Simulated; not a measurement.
PBE exchange is replaced step by step with exact exchange (0 % is PBE, 25 % PBE0; no dispersion term), basis def2-TZVP. System: Cu(PH3)(SMe) (CH6CuPS). The state is a singlet with charge 0. Geometry: PBE0-D4/def2-SVP.

Geometry of the singlet:

```xyz
10

Cu    0.0701    0.7816   -0.1749
P    -1.8988    1.3596   -0.9471
H    -2.4364    0.7076   -2.0884
H    -2.0955    2.6965   -1.3813
H    -3.0467    1.2583   -0.1171
S     2.0243    0.2907    0.5750
C     1.8544   -1.4872    0.9646
H     1.0836   -1.6790    1.7264
H     2.8167   -1.8355    1.3691
H     1.6283   -2.0926    0.0737
```

```json
{"exact exchange (%)": "5", "HOMO (eV)": "-4.49", "LUMO (eV)": "-1.54", "gap (eV)": "2.95"}
{"exact exchange (%)": "10", "HOMO (eV)": "-4.68", "LUMO (eV)": "-1.38", "gap (eV)": "3.31"}
{"exact exchange (%)": "15", "HOMO (eV)": "-4.88", "LUMO (eV)": "-1.21", "gap (eV)": "3.67"}
{"exact exchange (%)": "25", "HOMO (eV)": "-5.28", "LUMO (eV)": "-0.88", "gap (eV)": "4.40"}
{"exact exchange (%)": "35", "HOMO (eV)": "-5.69", "LUMO (eV)": "-0.55", "gap (eV)": "5.14"}
{"exact exchange (%)": "50", "HOMO (eV)": "-6.33", "LUMO (eV)": "-0.05", "gap (eV)": "6.28"}
```

**Question.** Fit a straight line to the column «gap (eV)» against the share of exact exchange and predict its value at 0 %.

**Answer.** With x = exact exchange (%) and y = gap (eV): mean x = 23.33, mean y = 4.292; Σ(x − x̄)(y − ȳ) = 106, Σ(x − x̄)² = 1433; slope b = 0.07397, intercept a = ȳ − b·x̄ = 2.566. The residuals of the fitted rows reach 0.02. At x = 0 the line gives 2.566 + (0.07397 × 0) = 2.57; the run gave 2.59, 0.02 more than the line.

Cost: 7 timed runs behind this (inputs of 10 atoms) took 2 to 2.5 s of wall time each (median 2.4 s), on 4 threads of Arm Neoverse V2. Among them: PBE0-D4/def2-TZVP single point, 2.5 s. Launch command: `dft run in.yaml --threads 4 --pin off --events-out ev --progress --plain --max-ram 3916MiB`. The hosts were shared, so the times are rough. The program was a development build.
